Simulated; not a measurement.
**C2HAlSe: where a starting geometry ends**

The starting geometry of this gas-phase singlet was optimised with GFN2-xTB.

```xyz
5

C     0.2504   -1.8626   -0.4732
C     0.1760   -0.6549   -0.4047
Al    2.1274    0.5729    0.2565
Se   -0.1213    1.1554   -0.3519
H     0.3009   -2.9100   -0.5375
```

Task: Predict what it relaxes into with PBE0-D3(BJ)/def2-SVP.

Result: A new bond forms, giving a structure given below by its coordinates. Contacts that close: C1–Al3 (3.16 → 2.22 Å).

The energy falls by 0.26 eV over 13 steps:

```tsv
step	E − E(last) (eV)
1	0.264
2	0.205
4	0.172
5	0.150
6	0.091
8	0.034
9	0.004
10	0.000
12	0.000
13	0.000
```

Final geometry (Å):

```xyz
5

C     0.4875   -1.6291   -0.3866
C    -0.1391   -0.5444   -0.4862
Al    1.9656   -0.0654    0.1602
Se   -0.1846    1.2421   -0.3643
H     0.6041   -2.7024   -0.4340
```

No frequencies were run, so the end isn't proven a minimum. Run with an electronic-structure code, 41 s on 1 thread of Arm Neoverse V1, with other jobs on the host.
